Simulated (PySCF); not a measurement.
Work out the structure from these simulated measurements.

Formula: C3H10Ge2O.

| Property | Result |
| --- | --- |
| Rotational structure | rotational constants A, B, C: 2.484, 0.796, 0.653 GHz [PBE0-D3(BJ)/def2-SVP] |
| 1H NMR | chemical shifts (computed TMS as zero) by class: 5.12 (2 H), 4.98 (3 H), 0.59 (2 H), 0.57 (2 H), -0.23 (1 H) ppm [GIAO KT3/pcSseg-1] |
| UV, strongest line | among the 10 lowest singlet transitions: S7 at 7.67 eV (162 nm, f = 0.070) [TDDFT PBE0/def2-SVPD] |
| NMR, other nuclei | isotropic shieldings of nuclei other than C and H, by class: 340 (1 O), 1335 (1 Ge), 1393 (1 Ge) ppm [GIAO KT3/pcSseg-1] |
| UV, first state | lowest singlet excitation: 6.28 eV (198 nm, f = 0.004) [TDDFT PBE0/def2-SVPD] |
| XPS | C1s 290.2, C1s 290.5 (×2), O1s 536.7 eV [ΔSCF SCAN, pcX-2 on the ionised atom, pcseg-1 elsewhere, spin-free X2C] |
| 13C NMR | chemical shifts (computed TMS as zero) by class: 2.8 (2 C), 0.5 (1 C) ppm [GIAO KT3/pcSseg-1] |

The electronic properties come from PySCF, for the isolated species, density fitting. Levels stand in brackets. The structure is a single PBE0-D3(BJ)/def2-SVP conformer in the gas phase; no vibrational or solvent corrections. The calculation (core ionisation apart) is non-relativistic and has no spin–orbit coupling, an omission that weighs most on germanium. NMR values are class means; diastereotopic atoms form classes of their own.

**Question.** Give a SMILES that accounts for the data.

**Answer.** Numbering: `[GeH3:1][O:2][GeH2:3][CH:4]1[CH2:5][CH2:6]1`. 3 carbons fall into 2 classes; from least to most shielded: three-membered-ring carbon [C5/C6] (2.8 ppm, 2 C), ring sp3 carbon bound to germanium [C4] (0.5 ppm). Hydrogen classes from least to most shielded: 2 H on a germanium bonded to C, O and 2 H, Ge3 (5.12 ppm), 3 H on a germanium bonded to O and 3 H, Ge1 (4.98 ppm), 2 H on 2 three-membered-ring carbons, C5/C6 (0.59 ppm), 2 H on 2 three-membered-ring carbons, C5/C6 (0.57 ppm), 1 H on an sp3 carbon bound to germanium, C4 (-0.23 ppm). The other shieldings belong to: 340 ppm, oxygen bonded to 2 Ge [O2]; 1335 ppm, germanium bonded to C, O and 2 H [Ge3]; 1393 ppm, germanium bonded to O and 3 H [Ge1]. The core levels belong to: C1s 290.2 eV, sp3 carbon bound to germanium [C4]; C1s 290.5 eV, three-membered-ring carbon [C5/C6]; O1s 536.7 eV, oxygen bonded to 2 Ge [O2]. One atom of each topological class was ionised and stands for its class. No core level of Ge was computed. The optimised geometry has point group C1 and is an asymmetric top. Structure: `[O]([GeH2][CH]1CC1)[GeH3]`. The assignments are read from this structure; whether some other isomer fits the data as well wasn't checked. NMR values of atoms bound to Ge lack the spin–orbit term that these neighbours bring.

Shape of the structure used: `[GeH3:1][O:2][GeH2:3][CH:4]1[CH2:5][CH2:6]1`: Ge1–O2–Ge3–C4 110°, O2–Ge3–C4–C5 28°.

Run times: 4 timed runs behind this (inputs of 16 atoms) took 42 s to 5.4 min of wall time each, on one thread (processor not recorded). Of these: KT3/pcSseg-1 NMR shielding, 47 s; PBE0-D3(BJ)/def2-SVP geometry optimisation, 4.4 min; TDDFT PBE0/def2-SVPD, 5.4 min. This isn't a like-for-like benchmark.
